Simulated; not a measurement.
Consider the formal exchange of groups at a C–C bond: `CC(C)(C)C[Si](C)(F)F` + `CCCCC` → `CCCCCC(C)(C)C` + `C[Si](C)(F)F`.

Gas-phase electronic energies from the program, PBE0-D4/def2-TZVP geometries. CCSD(T)/CBS is the MP2 limit (def2-TZVPP, def2-QZVPP) plus CCSD(T) − MP2 in def2-TZVPP, frozen cores. Functionals use def2-TZVPP. Each species was taken in one conformer, which may not be the lowest.

Task: Is it downhill or uphill in electronic energy at CCSD(T)/CBS, and by how much? (Estimate.)

Result: The calculation gave: Downhill: ΔE = -11.6 kJ/mol.

Task: What do these levels give: PBE0-D4, PBE, PBE0, HF/def2-QZVPP, MP2/CBS(def2), CCSD/CBS(def2)? (Estimate.)

Result: the program gave: PBE0-D4 -8.5, PBE -7.0, PBE0 -8.2, HF/def2-QZVPP -7.0, MP2/CBS(def2) -13.3, CCSD/CBS(def2) -11.1 kJ/mol.

Largest T1 diagnostic among the species: 0.011.

In def2-TZVPP, CCSD(T) changes the Hartree–Fock value by −5.1 kJ/mol (the triples alone add −0.4 kJ/mol) and MP2 changes it by −6.8 kJ/mol.

Wall times of runs on species here: CCSD(T)/def2-TZVPP single point (4 runs), 42 s to 4.1 min each. They ran on 2 to 6 threads of AMD EPYC 7R13 or Arm Neoverse V2 (where recorded), plus one NVIDIA H100 GPU for 3 of the runs. Some shared hosts and GPUs; development build.
